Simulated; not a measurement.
Polarisability of the berkelium ion Bk2+, [Rn] 5f9, at imaginary frequency. Calculated with a radial shooting solver on a logarithmic mesh with Libxc functionals: scalar-relativistic Kohn-Sham, LDA (Slater exchange, Perdew-Wang correlation), spin-polarised, spherical densities, finite nucleus; open shells are filled with parallel spins first (spin-orbit coupling, left out, can overturn this in heavy ions); Fermi nuclear charge, rms radius 5.82 fm (estimated from 0.836 A^(1/3) + 0.57 fm). Response by self-consistent Sternheimer equations with the Hartree and adiabatic LDA kernel, the relativistic mass of each level held fixed and spin-orbit coupling left out.

w (hartree)  alpha1(iw) (bohr^3)
0.00266                    12.25
0.0143                     12.23
0.0360                     12.10
0.0697                     11.75
0.118                      11.08
0.186                      10.14
0.280                      9.090
0.413                      8.026
0.605                      6.879
0.892                      5.537
1.35                       4.019
2.12                       2.530
3.59                       1.316
6.94                      0.5080
17.5                      0.1144

Static values: alpha1 = 12.25 bohr^3 (1.815 angstrom^3; uncoupled 31.42). C6 = 86.45, triple-dipole C9 = 646.8 atomic units. One-pole (London) frequency 4 C6 / (3 alpha1^2) = 0.768 hartree, against 0.601 for minus the highest occupied eigenvalue.

The calculation behind this needed 2.3 s of wall time on one thread (processor not recorded).
